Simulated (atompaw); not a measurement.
**PBE PAW (atompaw) dataset for erbium, scalar-relativistic all-electron reference.**

```json
{
 "Element": "erbium (Er)",
 "Generator": "atompaw 4.2.0.5",
 "Type": "PAW",
 "Functional": "PBE",
 "Relativity": "scalar-relativistic",
 "Frozen core": "[Kr] 4d10",
 "Valence charge": "22",
 "Reference configuration": "4f11 5s2 5p6 5d1 6s2 6p0",
 "Partial waves": "5s (bound); 6s (bound); 5p (bound); 6p (bound, empty); 5d (bound); 5d channel at 1.25 Ry; 4f (bound); 4f channel at 0.7 Ry",
 "Local potential": "bessel scheme, radius 1.90 bohr",
 "Core correction": "smooth core density matched at 1.60 bohr",
 "Augmentation charge": "sinc compensation charge, radius 2.45 bohr; PAW radius 2.50 bohr; waves and projectors: bloechl"
}
```

Results:

```json
{
  "Cutoffs needed": "45 Ry and 55 Ry (the cutoffs (Ry, on a coarse ladder) from which the occupation-weighted sum of valence levels, in a spherical-Bessel basis at the reference potential, stays within 10 and 1 mRy of its value at 400 Ry)",
  "Ghost test": "no extra level below or beside the all-electron valence levels (s, p, d, f tested) (spherical-Bessel basis up to 400 Ry, 20 bohr box)",
  "Lowest eigenvalue of the overlap operator": "0.44 (s channel)",
  "Overlap eigenvalues printed by atompaw (projector basis)": "0.0169, 0.366, 1.01, 3.1, 4.43, 4.6, 12.1, 106",
  "Share of each valence orbital outside the PAW sphere": "5s 1 %, 6s 85 %, 5p 4 %, 6p 96 %, 5d 51 %, 4f 1 %"
}
```

Generation and tests took about 19 s on one core of a shared server CPU.
